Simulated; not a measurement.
Valence configurations of neutral roentgenium (all share [Rn]). Calculated with a radial shooting solver on a logarithmic mesh with Libxc functionals: scalar-relativistic Kohn-Sham, SCAN, spin-unpolarised, spherical densities, finite nucleus; meta-GGA in the generalised Kohn-Sham scheme; Fermi nuclear charge, rms radius 6.05 fm (estimated from 0.836 A^(1/3) + 0.57 fm). Energies are relative to 5f14 6d10 7s1; eigenvalues in eV.

| valence | E (eV) | e(5f) | e(6d) | e(7p) | e(7s) |
|---|---|---|---|---|---|
| 5f14 6d10 7s1 | 0.000 | -63.547 | -6.584 | - | -8.723 |
| 5f14 6d9 7s2 | -1.880 | -65.313 | -7.598 | - | -9.162 |
| 5f14 6d9 7s1.5 7p0.5 | 2.430 | -66.638 | -8.848 | -1.474 | -10.349 |
| 5f14 6d9 7s0.5 7p1.5 | 11.739 | -68.957 | -11.049 | -2.463 | -12.127 |
| 5f13 6d10 7s2 | 58.601 | -71.525 | -8.464 | - | -9.260 |
| 5f13 6d10 7s1 7p1 | 67.581 | -74.114 | -10.956 | -1.990 | -11.414 |
| 5f13 6d9 7s1.5 7p1.5 | 72.338 | -77.206 | -13.057 | -2.684 | -12.904 |
| 5f13.5 6d10 7s1 7p0.5 | 32.644 | -68.839 | -8.803 | -1.371 | -10.122 |
| 5f14 6d9.5 7s1 7p0.5 | 3.243 | -65.755 | -8.363 | -1.385 | -10.102 |
| 5f14 6d9 7s1 7p1 | 6.986 | -67.837 | -9.990 | -1.999 | -11.334 |

A standard periodic table (an extrapolation for this element) lists [Rn] 5f14 6d10 7s1 as the ground configuration; this level of theory puts 5f14 6d9 7s2 lower, by 1.880 eV. The energies are those of spherical spin-averaged densities, not of single terms.

Time and hardware: 10 timed runs behind this needed 0.16 to 0.17 s of wall time each (median 0.17 s), on one thread (processor not recorded).
